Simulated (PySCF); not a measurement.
**Computed structure and properties of Nd(CN)2**

System: Nd(CN)2 (singlet in the valence; each metal's 4f electrons, 4 of them, lie in its core potential, out of spins and levels); start: template (C2v). Method: PySCF 2.14.0, RKS PBE0, Nd lcecp-0-SVP with ECP50, C def2-SVP, N def2-SVP; non-relativistic Hamiltonian with scalar-relativistic core potentials where named; density fitting; no spin-orbit coupling.

Input of the relaxation:

```python
mol = gto.M(atom='''
Nd     0.00000     0.00000    -0.36069
C      2.43010    -0.00000     0.72681
N      3.49810    -0.00000     1.20481
C     -2.43010     0.00000     0.72681
N     -3.49810     0.00000     1.20481''',
    basis={'Nd': 'lcecp-0-SVP', 'C': 'def2-SVP', 'N': 'def2-SVP'},
    ecp={'Nd': 'lcecp-0-SVP'},
    charge=0, spin=0)
mf = dft.RKS(mol, xc='PBE0')
mf.grids.atom_grid = (50, 194)  # f atoms: unpruned, at least (60, 302)
mf = mf.density_fit()  # fitting sets: Nd AutoAux, C def2-universal-JKFIT, N def2-universal-JKFIT
mf.conv_tol = 1e-08; mf.max_cycle = 55
mf.kernel(dm0)  # dm0: converged density of the start geometry
# quasi-Newton relaxation in Cartesian coordinates to a largest gradient under 0.00045 Eh/bohr, steps kept in the point group
```

Run from Python with OMP_NUM_THREADS=2; the lines above give its settings. Where DIIS fails, smearing, a level shift and second-order steps follow.
It took 49 s on 2 threads of Arm Neoverse V1 (shared host), from the converged density of the start.

Course of the relaxation:

```json
{"step": "0", "energy above end (eV)": "0.0674", "largest force component within the symmetry (eV/Å)": "0.481"}
{"step": "1", "energy above end (eV)": "0.0326", "largest force component within the symmetry (eV/Å)": "0.433"}
{"step": "2", "energy above end (eV)": "0.0131", "largest force component within the symmetry (eV/Å)": "0.622"}
{"step": "3", "energy above end (eV)": "0.0081", "largest force component within the symmetry (eV/Å)": "0.255"}
{"step": "4", "energy above end (eV)": "0.0064", "largest force component within the symmetry (eV/Å)": "0.077"}
{"step": "5", "energy above end (eV)": "0.0040", "largest force component within the symmetry (eV/Å)": "0.136"}
{"step": "6", "energy above end (eV)": "0.0022", "largest force component within the symmetry (eV/Å)": "0.180"}
{"step": "7", "energy above end (eV)": "0.0017", "largest force component within the symmetry (eV/Å)": "0.079"}
{"step": "12", "energy above end (eV)": "0.0002", "largest force component within the symmetry (eV/Å)": "0.063"}
{"step": "13", "energy above end (eV)": "0.0001", "largest force component within the symmetry (eV/Å)": "0.020"}
{"step": "14", "energy above end (eV)": "0.0001", "largest force component within the symmetry (eV/Å)": "0.036"}
{"step": "15", "energy above end (eV)": "0.0000", "largest force component within the symmetry (eV/Å)": "0.041"}
{"step": "16", "energy above end (eV)": "0.0000", "largest force component within the symmetry (eV/Å)": "0.025"}
{"step": "17", "energy above end (eV)": "0.0000", "largest force component within the symmetry (eV/Å)": "0.004"}
```
(The steps between are left out.)

Relaxed geometry (C2v):

```xyz
5

Nd    0.0000    0.0000   -0.2895
C     2.3168    0.0000    0.8071
N     3.4504    0.0000    1.0889
C    -2.3168    0.0000    0.8071
N    -3.4504    0.0000    1.0889
```

```csv
contact,Å
Nd1–C2 (CN),2.563
Nd1–C4 (CN),2.563
```

On the finer grid (75, 302):

The HOMO is not given (4f levels lie in the core), the LUMO is not given (4f levels lie in the core) and the dipole about the centre of mass is 7.94 D. The set of Mulliken populations of Nd1 outside the core potential is s 2.21, p 6.15, d 0.58, f 0.02 and the D3(BJ) dispersion energy (not in the energies) is -0.095 eV.

```tsv
atom	Mulliken (e)	Löwdin (e)	spin (e)
Nd1	1.05	0.87	0.00
C2	-0.33	-0.34	0.00
N3	-0.20	-0.09	0.00
C4	-0.33	-0.34	0.00
N5	-0.20	-0.09	0.00
```

The 4f levels lie in the core potential and are missing. Their spin isn't counted.

On the grid (50, 194), as all that follows. Harmonic modes: a minimum within the noise of the softest modes; lowest 28 cm⁻¹ (negative: unstable), highest 2267 cm⁻¹, zero-point energy 0.345 eV.

Taking off one CN (charge -1, singlet; the rest: singlet) in vacuum, both parts rigid, costs 7.02 eV; the small basis without counterpoise inflates it. Most of it is the attraction of opposite charges; other ways to part are cheaper, and one spin state was tried for the rest.

Rigid scan of CN along the line from its metal:

distance to C2 (Å), energy (eV) and a bar:
```
     2.26      0.459 ######
     2.36      0.181 ##
     2.46      0.041 #
     2.56      0.000 
     2.66      0.032 
     2.76      0.117 ##
     2.96      0.383 #####
     3.26      0.887 ############
     3.66      1.569 ####################
     4.16      2.307 ##############################
```

One start shape was tried, so this needn't be the lowest isomer.

An lcecp potential fixes the number of 4f electrons, so in runs with it no electron can move into or out of that shell; real Nd(II) is rare or takes another configuration.
